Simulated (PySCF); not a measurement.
[Tl(CN)2]+ at several levels of theory

Computed with PySCF 2.14.0 (density fitting, no spin-orbit coupling) at the geometry relaxed with PBE:

```xyz
5
[Tl(CN)2]+ (singlet)
Tl    0.0000    0.0000    0.6823
C     2.0511    0.0000    0.6832
N     3.2271    0.0000    0.6859
C    -2.0511    0.0000    0.6832
N    -3.2271    0.0000    0.6859
```

```csv
level,basis,state,HOMO (eV),gap (eV),charge on Tl1 (e),dipole about the centre of mass (D),largest force component (eV/Å)
PBE,"Tl def2-SVP with ECP60, C def2-SVP, N def2-SVP",singlet,-14.15,4.55,0.70,0.01,0.01
CAM-B3LYP,the same,singlet,-17.12,9.14,0.80,0.01,2.46
TPSSh,the same,singlet,-14.98,5.80,0.81,0.01,1.09
revPBE,the same,singlet,-14.10,4.62,0.71,0.01,0.28
PBE,"Tl def2-TZVP with ECP60, C def2-TZVP, N def2-TZVP",singlet,-14.28,4.64,1.67,0.01,0.88
PBE,"Tl x2c-SVPall, C x2c-SVPall, N x2c-SVPall",singlet,-14.15,4.62,0.92,0.01,0.28
```

Charges are Mulliken's, which hang on the basis. The relaxation used the grid (50, 194), these runs (75, 302) or, all-electron (x2c bases, spin-free X2C Hamiltonian), (99, 590).

What does M06-L with Tl def2-SVP with ECP60, C def2-SVP, N def2-SVP give here?

state singlet, HOMO (eV) -14.47, gap (eV) 5.15, charge on Tl1 (e) 0.98, dipole about the centre of mass (D) 0.01, largest force component (eV/Å) 1.25. Time: 3.1 s on 2 threads of Arm Neoverse V2, with other jobs on the host, from an already converged density.

In the first row's basis the gap widens with exact exchange: 4.6 to 5.1 eV for PBE, revPBE, M06-L (none); 5.8 eV for TPSSh (a fixed share); 9.1 eV for CAM-B3LYP (rising or full at long range).
